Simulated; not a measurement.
Species: the hassium ion Hs2+. Configuration: [Rn] 5f14 6d6 (not the ground configuration). All-electron calculation, scalar-relativistic Kohn-Sham, PBE, spin-unpolarised, spherical densities, finite nucleus; Fermi nuclear charge, rms radius 5.97 fm (estimated from 0.836 A^(1/3) + 0.57 fm). Program: a radial shooting solver on a logarithmic mesh with Libxc functionals.

Radial electron density D(r) = 4 pi r^2 rho(r):

```
   r/bohr * D(r) (the largest magnitude, 223, reaches the edge; | marks zero)
 0.001665 |                     *
 0.001954 |                        *
 0.002293 |                           *
 0.002691 |                               *
 0.003158 |                                  *
 0.003706 |                                    *
 0.004349 |                                       *
 0.005104 |                                        *
 0.005989 |                                        *
 0.007029 |                                        *
 0.008248 |                                      *
 0.009679 |                                    *
  0.01136 |                                   *
  0.01333 |                                  *
  0.01564 |                                   *
  0.01836 |                                       *
  0.02154 |                                            *
  0.02528 |                                                 *
  0.02967 |                                                     *
  0.03481 |                                                      *
  0.04085 |                                                   *
  0.04794 |                                              *
  0.05626 |                                           *
  0.06602 |                                            *
  0.07686 |                                                 *
  0.09019 |                                                     *
   0.1058 |                                                    *
   0.1242 |                                             *
   0.1458 |                                     *
   0.1711 |                                    *
   0.2007 |                                       *
   0.2356 |                                         *
   0.2764 |                                   *
   0.3244 |                        *
   0.3807 |                 *
   0.4467 |               *
   0.5243 |                *
   0.6152 |              *
    0.722 |           *
   0.8472 |        *
   0.9942 |     *
    1.167 |    *
    1.369 |  *
    1.607 | *
    1.886 |*
    2.213 |*
    2.597 *
    3.047 *
    3.576 *
    4.196 *
    4.924 *
    5.779 *
    6.782 *
```

D(r) has 5 maxima, at r = 0.00585, 0.0329, 0.0954, 0.226, 0.520 bohr, and minima at 0.0131, 0.0586, 0.163, 0.436 bohr, inside which lie 1.79, 10.57, 30.22, 62.84 electrons.

Cost: the calculation behind this took 0.24 s (wall time) on one thread (processor not recorded).
